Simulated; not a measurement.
Relaxed structures of C$_{2}$H$_{5}$NSi, singlet (PBE0-D4/def2-TZVP; forces vanish, vibrations not checked; lower isomers may exist, and structures with a doubtful reference or unclear bonds are left out; Å). Computed with an electronic-structure code (basis: def2-TZVPP); correlated methods freeze the cores.

(1) Rank them by CCSD(T) energy, lowest first, and give each one's height above the lowest. Links in brackets join atoms within 1.22 times the sum of their covalent radii (1.1 for two metals). (An estimate is asked for; the value comes from the calculation.)
A.
C₂H₅NSi (C=C1N[SiH2]1)
```
9
angstrom
C -0.1948 1.3459 -1.0162
C -0.0783 0.3480 -0.1511
N 0.9063 -0.1436 0.7137
Si -0.4422 -1.2064 0.7013
H -1.1132 1.4839 -1.5698
H 0.6139 2.0503 -1.1862
H 1.9034 -0.0616 0.5921
H -0.3771 -2.4879 -0.0389
H -1.2180 -1.3285 1.9550
```
B.
C₂H₅NSi (CC1=N[SiH2]1)
```
9
angstrom
C -0.3526 1.4421 -0.8471
C -0.1037 0.2015 -0.0846
N 0.9579 -0.2667 0.4459
Si -0.4337 -1.3611 0.7141
H -0.7454 1.1973 -1.8369
H 0.5679 2.0216 -0.9473
H -1.1133 2.0416 -0.3412
H -0.4664 -2.6361 -0.0318
H -0.9964 -1.4457 2.0776
```
C.
C₂H₅NSi (NC1=C[SiH2]1)
```
9
angstrom
C 1.0473 -0.1928 0.5528
C 0.0427 0.2710 -0.2114
N -0.1873 1.2722 -1.0839
Si -0.3993 -1.2406 0.6828
H -1.1291 1.4625 -1.3709
H 0.4610 2.0402 -1.1411
H 2.0658 0.0970 0.7731
H -0.5217 -2.5493 -0.0127
H -1.3247 -1.2065 1.8467
```
D.
C₂H₅NSi ([CH2][C]1[NH2][SiH]1)
```
9
angstrom
C -0.1879 1.2881 -0.8172
C -0.0987 0.1465 -0.1599
N 1.0676 -0.2806 0.6302
Si -0.4192 -1.6094 0.3751
H -1.0740 1.5143 -1.3985
H 0.6017 2.0352 -0.7998
H 1.9402 -0.3643 0.1248
H 1.1878 0.2028 1.5101
H -1.0026 -1.1599 1.7105
```

No T1 diagnostic of these runs exceeds 0.015.

Answers

(1) By the calculation: B (0.000 eV), A (0.422 eV), C (0.501 eV), D (0.865 eV). Heights count from the lowest.

For scale, one of the runs: CCSD(T)/def2-TZVPP, 205 basis functions, launched by `dft run in.yaml --threads 2 --pin off --events-out ev --progress --plain --max-ram 4352MiB`. Hardware: 2 CPU threads of an Arm Neoverse V2, shared host. Wall time 57 s; peak host memory 2.6 GiB.
